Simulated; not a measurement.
CH₃ClSiTe (`Cl[SiH]1C[Te]1`). The species carries charge 0 and has multiplicity 1. Te takes the def2 core potential.

```csv
atom,x (Å),y (Å),z (Å)
Cl1,0.7915,0.1422,2.4017
Si2,0.6878,0.3677,0.3763
C3,-0.8286,-0.2120,-0.4679
Te4,0.8691,-1.5279,-1.1083
H5,1.2859,1.6645,0.0090
H6,-1.5648,-0.7778,0.0933
H7,-1.2410,0.3432,-1.3041
```

Q: What are the harmonic wavenumbers in cm⁻¹ at PBE0-D4/def2-TZVP (finite differences of forces, unscaled)? (An estimate is asked.)

A: The calculation gave: 126, 199, 355, 420, 545, 597, 724, 761, 802, 865, 934, 1390, 2274, 3140, 3232.

Q: Is this a minimum?

A: Yes, all 15 modes are real.

Q: Give the ideal-gas thermochemistry at 298.15 K and 1 bar (rigid rotor, harmonic oscillator; point group C1, symmetry number 1).

A: Zero-point energy 97.9 kJ/mol; H(298) − E = 114.7 kJ/mol; entropy 332.4 J/(mol·K), of which translation 175.3, rotation 118.4, vibration 38.6; G(298) − E = 15.6 kJ/mol.

Q: And at 400, 500, 600, 800 and 1000 K?

A: 
| T (K) | H − E (kJ/mol) | S (J/mol/K) | G − E (kJ/mol) |
| --- | --- | --- | --- |
| 400 | 124.1 | 359.2 | -19.6 |
| 500 | 134.4 | 382.2 | -56.7 |
| 600 | 145.5 | 402.6 | -96.0 |
| 800 | 169.6 | 437.1 | -180.1 |
| 1000 | 195.4 | 465.8 | -270.4 |

Wall times of runs on this molecule (7 atoms): PBE0-D4/def2-TZVP relaxation, 43 s; PBE0-D4/def2-TZVP vibrational analysis, 2.5 min. They ran on 2 threads of Arm Neoverse V2. The hosts were shared, and the program was a development build.
